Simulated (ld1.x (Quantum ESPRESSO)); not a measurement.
**Pseudopotential generation for scandium: ultrasoft, LDA (PZ), scalar-relativistic.**

Sc (Z = 21), ultrasoft, made with ld1.x (Quantum ESPRESSO) 7.5 (LDA (PZ), scalar-relativistic). Core [Ar], reference 3d1 4s2 4p0. Waves: 4s (bound): rcut 2.85, rcutus 3.70 bohr; 4s channel at 3.55 Ry: rcut 2.85, rcutus 3.70 bohr; 4p (bound, empty): rcut 3.05, rcutus 3.75 bohr; 4p channel at 1.95 Ry: rcut 3.05, rcutus 3.75 bohr; 3d (bound): rcut 2.20, rcutus 2.90 bohr; 3d channel at 0.45 Ry: rcut 2.20, rcutus 2.90 bohr; 4f channel at 0.25 Ry: rcut 2.75, rcutus 3.75 bohr. Local part: all-electron potential smoothed inside 2.40 bohr (lloc = -1). Core correction: none. Augmentation charge: built from norm-conserving waves at rcut, not smoothed further.

All-electron outer shells of the reference configuration (LDA (PZ), scalar-relativistic, ld1.x):

```tsv
shell	level (eV)	outermost node (bohr)	outermost maximum (bohr)
3s	-54.71	0.42	0.92
3p	-33.56	0.39	0.97
4s	-4.30	1.33	3.06
3d	-3.42	–	1.10
4p	-1.52	1.49	4.03
```

What the tests gave:

```
Configuration tests                       : test run stopped at test 1 of 9 (negative rho)
Lowest eigenvalue of the overlap operator : -0.16 (f channel); it is negative, so in a basis up to 400 Ry S is not positive definite and the file is unfit for use
```

A Bessel basis up to 400 Ry misses an occupied level by 0.30 Ry, so cutoffs and ghosts were not judged. Its overlap operator is not positive definite in a basis up to 400 Ry (lowest eigenvalue f -0.16), so the file is unfit for use: the generalised eigenproblem breaks down once the basis is large enough, and its test numbers describe a broken file.

Generation and tests took about 0.99 s on one core of a shared server CPU.
